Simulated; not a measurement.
The numbers below are computed, except where a source is named.
Pu+, 93 electrons, occupied as [Rn] 5f6 7s1. Code: a radial shooting solver on a logarithmic mesh with Libxc functionals. Model: scalar-relativistic Kohn-Sham, LDA (Slater exchange, VWN5 correlation), spin-polarised, spherical densities, finite nucleus; open shells are filled with parallel spins first (spin-orbit coupling, left out, can overturn this in heavy ions); Fermi nuclear charge, rms radius 5.8948 fm.

Local quantities along the radius. ELF = 1/(1 + alpha^2) is the electron localisation function; alpha = (tau - tau_W)/tau_unif compares the Pauli kinetic energy density with that of the uniform gas (summed over spins). tau is taken from the large components.

```
   r/bohr * ELF (the largest magnitude, 0.999, reaches the edge; | marks zero)
 0.001187 |                                                      *
 0.001393 |                                                      *
 0.001622 |                                                      *
 0.001903 |                                                      *
 0.002233 |                                                      *
 0.002621 |                                                      *
 0.003076 |                                                      *
 0.003609 |                                                      *
 0.004235 |                                                      *
  0.00497 |                                                      *
 0.005833 |                                                     *
 0.006845 |                                                    *
 0.008032 |                                                  *
 0.009426 |                                               *
  0.01097 |                                        *
  0.01288 |                               *
  0.01511 |                      *
  0.01773 |                  *
  0.02081 |                  *
  0.02442 |                        *
  0.02866 |                                *
  0.03363 |                                      *
  0.03947 |                                        *
  0.04632 |                                      *
  0.05435 |                              *
  0.06378 |                     *
  0.07485 |                  *
  0.08714 |                        *
   0.1023 |                                 *
     0.12 |                                      *
   0.1408 |                                   *
   0.1653 |                       *
   0.1939 |                *
   0.2276 |                      *
   0.2671 |                                  *
   0.3134 |                                      *
   0.3678 |                                  *
   0.4316 |                      *
   0.5065 |                *
   0.5944 |                        *
   0.6919 |                                 *
    0.812 |                                 *
   0.9529 |                          *
    1.118 |                      *
    1.312 |                        *
     1.54 |                             *
    1.807 |                              *
    2.121 |                         *
    2.489 |                *
     2.92 |          *
    3.427 |          *
    4.022 |               *
    4.682 |                      *
    5.494 |                        *
    6.448 |                    *
    7.566 |         *
    8.879 | *
    10.42 *
```

On this mesh the ELF has minima near r = 0.018, 0.075, 0.19, 0.51, 1.1, 3.4 bohr, which separate the shells, and maxima near 0.039 (0.75), 0.12 (0.70), 0.31 (0.72), 0.69 (0.63), 1.8 (0.56), 5.5 (0.46).

Timing: the run behind this took 0.43 s (wall time) on one thread (processor not recorded).
